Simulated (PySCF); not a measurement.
Sn(H)3(NCO) (CH3NOSn), SMILES O=C=[N][SnH3].

The structure is a stationary point at PBE0-D3(BJ)/def2-SVP. The def2 effective core potentials stand for the cores of Sn; spin–orbit coupling is left out.

Calculation: PBE0-D3(BJ)/def2-SVP run with PySCF 2.14.0.

Frequencies are harmonic and unscaled.

A small imaginary wavenumber (i) marks a very flat motion, where grid noise or a shallow saddle decides the sign.

```
mode  ν (cm⁻¹)  IR (km/mol)  moving atoms (share of kinetic energy)
----  --------  -----------  --------------------------------------
1           7i          1.6                  N 59 %, H 19 %, O 19 %
2           37          2.5                          N 62 %, O 26 %
3          399         79.8         O 31 %, Sn 24 %, N 24 %, C 21 %
4          524         41.0                                  H 92 %
5          531         45.2                                  H 92 %
6          624         27.3                  C 73 %, O 15 %, N 12 %
7          629         29.5                  C 71 %, O 15 %, N 14 %
8          709         75.8                                  H 99 %
9          712         75.0                                  H 99 %
10         719        217.9                                  H 98 %
11        1486          8.8                          N 55 %, O 44 %
12        1961        101.8                                  H 99 %
13        1968        147.6                                  H 99 %
14        1977        138.7                                  H 99 %
15        2456       1426.5                  C 70 %, N 18 %, O 12 %
```
